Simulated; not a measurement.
The numbers below are computed, except where a source is named.
Question: Coulomb parameter of the 5d shell of the iridium ion Ir2+ in the model configuration [Xe] 4f14 5d6 6s1, as a second difference U = [E(n + 0.5) + E(n - 0.5) - 2 E(n)] / (0.5)^2 with all orbitals relaxed. "Bare": the charge of the atom changes with n. "Screened": the 6s shell takes up the change at fixed total charge, which measures U(5d,5d) + U(6s,6s) - 2 U(5d,6s). Code: a radial shooting solver on a logarithmic mesh with Libxc functionals. Model: scalar-relativistic Kohn-Sham, SCAN, spin-unpolarised, spherical densities, finite nucleus; meta-GGA in the generalised Kohn-Sham scheme; Fermi nuclear charge, rms radius 5.4032 fm. Estimate both.

Answer: U(bare) = 12.171 eV, U(screened by 6s) = 0.613 eV, against the Slater integral F0(5d,5d) = 15.561 eV with frozen orbitals.

Cost: 5 timed runs behind this took 0.11 to 0.12 s of wall time each (median 0.12 s), on one thread (processor not recorded).
